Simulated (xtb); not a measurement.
xtb input (GFN1-xTB):

```bash
xtb mol.xyz --gfn 1 --opt tight --chrg -1 --uhf 0
```
mol.xyz:
```
3

F     -0.00000000    -0.00000000    -1.14968044
H      0.00000000     0.00000000     0.00000000
F      0.00000000     0.00000000     1.14968044
```

Output:

```
           -------------------------------------------------
          |                Calculation Setup                |
           -------------------------------------------------

           -------------------------------------------------
          |                 G F N 1 - x T B                 |
           -------------------------------------------------

        Reference                      10.1021/acs.jctc.7b00118
      * Hamiltonian:
        H0-scaling (s, p, d)           1.850000    2.250000    2.000000
        zeta-weighting                 0.000000
      * Dispersion:
        s8                             2.400000
        a1                             0.630000
        a2                             5.000000
        s9                             0.000000
      * Repulsion:
        kExp                           1.500000
        rExp                           1.000000
      * Coulomb:
        alpha                          2.000000
        third order                    atomic
        anisotropic                    false
      * Halogen bond correction:
        rad-scale                      1.300000
        damping                        0.440000

          ...................................................
          :                      SETUP                      :
          :.................................................:
          :  # basis functions                  10          :
          :  # atomic orbitals                  10          :
          :  # shells                            6          :
          :  # electrons                        16          :
          :  # halogen bonds                     0          :
          :  max. iterations                   250          :
          :  Hamiltonian                  GFN1-xTB          :
          :  restarted?                      false          :
          :  GBSA solvation                  false          :
          :  PC potential                    false          :
          :  electronic temp.          300.0000000     K    :
          :  accuracy                    1.0000000          :
          :  -> integral cutoff          0.2500000E+02      :
          :  -> integral neglect         0.1000000E-07      :
          :  -> SCF convergence          0.1000000E-05 Eh   :
          :  -> wf. convergence          0.2000000E-04 e    :
          :  Broyden damping             0.4000000          :
          :  net charge                         -1          :
          :  unpaired electrons                  0          :
          ...................................................

 iter      E             dE          RMSdq      gap      omega  full diag
   1    -11.0665153 -0.110665E+02  0.376E+00   10.50       0.0  T
   2    -11.0666690 -0.153768E-03  0.222E+00   10.32       1.0  T
   3    -11.0667170 -0.480002E-04  0.778E-02   10.12       1.0  T
   4    -11.0667186 -0.156644E-05  0.105E-02   10.15       5.5  T
   5    -11.0667186 -0.346314E-07  0.137E-05   10.15    4220.4  T
   6    -11.0667186 -0.692779E-13  0.241E-06   10.15   23967.7  T

[...]

   *** convergence criteria satisfied after 3 iterations ***

         #    Occupation            Energy/Eh            Energy/eV
      -------------------------------------------------------------
         1        2.0000           -0.4884761             -13.2921
         2        2.0000           -0.4582224             -12.4689
         3        2.0000           -0.2586147              -7.0373
         4        2.0000           -0.2002216              -5.4483
         5        2.0000           -0.2002216              -5.4483
         6        2.0000           -0.1948073              -5.3010
         7        2.0000           -0.1948073              -5.3010
         8        2.0000           -0.1796137              -4.8875 (HOMO)
         9                          0.1963368               5.3426 (LUMO)
        10                          0.6228157              16.9477
      -------------------------------------------------------------
                  HL-Gap            0.3759505 Eh           10.2301 eV
             Fermi-level            0.0083615 Eh            0.2275 eV

 SCC (total)                   0 d,  0 h,  0 min,  0.001 sec
 SCC setup                      ...        0 min,  0.000 sec (  4.701%)
 Dispersion                     ...        0 min,  0.000 sec (  1.307%)
 classical contributions        ...        0 min,  0.000 sec (  0.649%)
 integral evaluation            ...        0 min,  0.000 sec ( 34.875%)
 iterations                     ...        0 min,  0.000 sec ( 14.449%)
 molecular gradient             ...        0 min,  0.000 sec ( 36.678%)
 printout                       ...        0 min,  0.000 sec (  4.980%)

         :::::::::::::::::::::::::::::::::::::::::::::::::::::
         ::                     SUMMARY                     ::
         :::::::::::::::::::::::::::::::::::::::::::::::::::::
         :: total energy             -11.063519390733 Eh    ::
         :: gradient norm              0.000282691906 Eh/a0 ::
         :: HOMO-LUMO gap             10.230132887631 eV    ::
         ::.................................................::
         :: SCC energy               -11.068195011556 Eh    ::
         :: -> electrostatic           0.257217220535 Eh    ::
         :: repulsion energy           0.004824103937 Eh    ::
         :: dispersion energy         -0.000148483115 Eh    ::
         :: halogen bond corr.         0.000000000000 Eh    ::
         :: add. restraining           0.000000000000 Eh    ::
         :: total charge              -1.000000000000 e     ::
         :::::::::::::::::::::::::::::::::::::::::::::::::::::

           -------------------------------------------------
          |                Property Printout                |
           -------------------------------------------------

    * Orbital Energies and Occupations

         #    Occupation            Energy/Eh            Energy/eV
      -------------------------------------------------------------
         1        2.0000           -0.4884761             -13.2921
         2        2.0000           -0.4582224             -12.4689
         3        2.0000           -0.2586147              -7.0373
         4        2.0000           -0.2002216              -5.4483
         5        2.0000           -0.2002216              -5.4483
         6        2.0000           -0.1948073              -5.3010
         7        2.0000           -0.1948073              -5.3010
         8        2.0000           -0.1796137              -4.8875 (HOMO)
         9                          0.1963368               5.3426 (LUMO)
        10                          0.6228157              16.9477
      -------------------------------------------------------------
                  HL-Gap            0.3759505 Eh           10.2301 eV
             Fermi-level            0.0083615 Eh            0.2275 eV

  Mulliken/CM5 charges         n(s)   n(p)   n(d)
     1F    -0.69706 -0.73808   1.913  5.784  0.000
     2H     0.39411  0.47617   0.606  0.000  0.000
     3F    -0.69706 -0.73808   1.913  5.784  0.000

Wiberg/Mayer (AO) data.
largest (>0.10) Wiberg bond orders for each atom

 ---------------------------------------------------------------------------
     #   Z sym  total        # sym  WBO       # sym  WBO       # sym  WBO
 ---------------------------------------------------------------------------
     1   9 F    0.519 --     2 H    0.431
     2   1 H    0.863 --     1 F    0.431     3 F    0.431
     3   9 F    0.519 --     2 H    0.431
 ---------------------------------------------------------------------------

Topologies differ in total number of bonds
Writing topology from bond orders to xtbtopo.mol

 dipole moment from electron density (au)
     X       Y       Z
   0.0000   0.0000  -0.0000  total (Debye):    0.000

           -------------------------------------------------
          |                Geometry Summary                 |
           -------------------------------------------------

      molecular mass/u    :       39.0047471
   center of mass at/Å    :       -0.0000000      -0.0000000       0.0000000
  moments of inertia/u·Å² :        0.1651878E-30   0.4827717E+02   0.4827717E+02
rotational constants/cm⁻¹ :        0.1020513E+33   0.3491844E+00   0.3491844E+00

optimized geometry written to: xtbopt.xyz

           -------------------------------------------------
          | TOTAL ENERGY              -11.063519390733 Eh   |
          | GRADIENT NORM               0.000282691906 Eh/α |
          | HOMO-LUMO GAP              10.230132887631 eV   |
           -------------------------------------------------

------------------------------------------------------------------------
------------------------------------------------------------------------
 total:
 SCF:
Note: The following floating-point exceptions are signalling: IEEE_UNDERFLOW_FLAG IEEE_DENORMAL
normal termination of xtb
 ANC optimizer:
```

It need not be the lowest isomer of its formula.
